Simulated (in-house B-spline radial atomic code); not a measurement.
Radial electron density of Am, [Rn] (5f5/2)6 (5f7/2)1 7s2. Computed with a radial B-spline atomic code at the basis-set limit: Dirac-Hartree-Fock, average of the jj configuration, Fermi nucleus of rms radius 5.9048 fm.

Columns: r (bohr), 4πr²n(r) (electrons per bohr), bar.

```
0.000267    4.364 #
0.000339     6.21 #
 0.00043    8.737 ##
0.000546     12.2 ###
0.000693    16.87 ####
 0.00088    23.12 #####
 0.00112    31.41 #######
 0.00142     41.9 ##########
  0.0018    54.98 #############
 0.00228    70.66 #################
  0.0029    88.93 #####################
 0.00368    108.2 ##########################
 0.00467    126.7 ##############################
 0.00592    141.3 ##################################
 0.00752    149.3 ###################################
 0.00954    148.6 ###################################
  0.0121    140.8 #################################
  0.0154    132.2 ###############################
  0.0195    132.7 ###############################
  0.0248    148.5 ###################################
  0.0314    172.3 #########################################
  0.0399    185.4 ############################################
  0.0506    173.6 #########################################
  0.0642    152.7 ####################################
  0.0815    155.9 #####################################
   0.103    178.2 ##########################################
   0.131      171 #########################################
   0.167      128 ##############################
   0.212    115.4 ###########################
   0.268    132.6 ###############################
   0.341    112.1 ###########################
   0.432    65.31 ###############
   0.549    45.04 ###########
   0.697     40.9 ##########
   0.884    29.73 #######
    1.12    18.89 ####
    1.42    12.53 ###
    1.81    7.306 ##
    2.29    3.386 #
    2.91    1.416 
     3.7   0.7714 
    4.69   0.4836 
    5.95   0.2374 
    7.55  0.07599 
    9.59  0.01395 
    12.2 0.001258 
    15.4 5.282e-05
```

On this grid the curve has 4 maxima, near 0.00752, 0.0399, 0.103, 0.268 bohr.

The 5f5/2 radial function P(r) = rR(r), positive near the nucleus, with its small component Q(r) (sign convention: Q ≈ (P' + κP/r)/2c):

```csv
r (bohr),P,Q
0.0195,0.001739,0.001859
0.0314,0.008281,0.005571
0.0506,0.03494,0.01418
0.0815,0.1203,0.02804
0.131,0.3019,0.03753
0.212,0.4655,0.02508
0.341,0.2314,-0.004428
0.549,-0.4738,-0.01974
0.884,-0.9391,-0.01257
1.42,-0.7503,-0.003683
2.29,-0.3506,-0.0005184
3.7,-0.1015,1.479e-05
5.95,-0.01611,1.705e-05
9.59,-0.0009401,1.582e-06
```

Time and hardware: the run behind this took 1.8 s (wall time) on one thread (processor not recorded).
